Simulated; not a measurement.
## Worked example: the step energy

An elementary step of C₃H₇AlCl₂, singlet (CH₃AlCl₂ ([CH3][Al]([Cl])[Cl]) + C₂H₄ (C=C) → C₃H₇AlCl₂ ([CH3][CH2][CH2][Al]([Cl])[Cl]); Al–C broken or loosened, Al–C, C–C formed or tightened). “Start” and “end” are the PBE0-D4/def2-TZVP structures reached by relaxing down either side of its saddle point, with the molecules still in contact.

Computed with an electronic-structure code (basis: def2-TZVPP and def2-QZVPP); correlated methods freeze the cores.

Energies in eV:

| quantity | end | start |
| --- | --- | --- |
| Hartree–Fock, triple zeta (X = 3) | -34798.91921 | -34798.43819 |
| Hartree–Fock, quadruple zeta (X = 4) | -34799.94847 | -34799.47012 |
| MP2 correlation, X = 3 | -26.54341 | -26.45382 |
| MP2 correlation, X = 4 | -28.68494 | -28.60536 |
| CCSD(T) correlation, X = 3 | -29.58359 | -29.55027 |

(1) Work out the step energy at the basis limit: extrapolate Hartree–Fock as E(X) = E∞ + A exp(−7.88 √X) and the MP2 correlation as E(X) = E∞ + B X^−2.97 (the exponents that Neese and Valeev fitted for def2-TZVPP and QZVPP), then add CCSD(T) − MP2 in triple zeta.

T1 diagnostic: at most 0.013.

## Answers

(1) Each step is linear, so take the differences first (end − start): Hartree–Fock -0.48102 (X = 3) and -0.47835 (X = 4); MP2 correlation -0.08959 and -0.07958; CCSD(T) correlation -0.03332.
Two points give E∞ = E(4) + w [E(4) − E(3)], with w = 1/(exp(7.88 (2 − √3)) − 1) = 0.1377 for Hartree–Fock and w = 1/((4/3)^2.97 − 1) = 0.7407 for the correlation.
Hartree–Fock: -0.47835 + 0.1377 × 0.00267 = -0.4780 eV.
MP2 correlation: -0.07958 + 0.7407 × 0.01001 = -0.0722 eV.
CCSD(T) − MP2: -0.03332 − (-0.08959) = 0.0563 eV.
Sum: -0.4780 + (-0.0722) + 0.0563 = -0.4939 eV, or -11.39 kcal/mol. Plain CCSD(T) in triple zeta gives -0.5143 eV, so the larger basis shifts the result by 0.0204 eV.

Labels in which every atom is bracketed show which atoms are joined, not bond orders.

For scale, one of the runs: CCSD(T)/def2-TZVPP, 317 basis functions, launched by `dft run in.yaml --threads 8 --pin off --events-out ev --progress --plain --max-ram 19148MiB`. Hardware: 8 CPU threads of an Intel Xeon, shared host. Wall time 7.1 min; peak host memory 11 GiB.
